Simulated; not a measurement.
All-electron atom: Tc I in [Kr] 4d5 5s2. Calculated with a radial shooting solver on a logarithmic mesh with Libxc functionals: Dirac Kohn-Sham, OLYP, spin-unpolarised, spherical densities, finite nucleus; open shells are shared between the two j in proportion to 2j + 1; Fermi nuclear charge, rms radius 4.4112 fm.

Spin-orbit splittings of the eigenvalues, e(l+1/2) - e(l-1/2), with zeta = 2 splitting/(2l+1) and mean radii in bohr:

| shell | occ. | splitting (eV) | zeta (eV) | <r> j=l-1/2 | <r> j=l+1/2 |
|---|---|---|---|---|---|
| 2p | 6 | 118.2 | 78.81 | 0.1271 | 0.1318 |
| 3p | 6 | 19.81 | 13.21 | 0.4087 | 0.4192 |
| 3d | 10 | 3.820 | 1.528 | 0.3962 | 0.3997 |
| 4p | 6 | 2.944 | 1.962 | 1.151 | 1.181 |
| 4d | 5 | 0.2908 | 0.1163 | 1.691 | 1.713 |
| 5p | 0 | 0.1080 | 0.07202 | 5.138 | 5.357 |

Timing: the run behind this needed 0.15 s on one thread of Arm Neoverse V1. The host was shared with other jobs, which can slow a run.
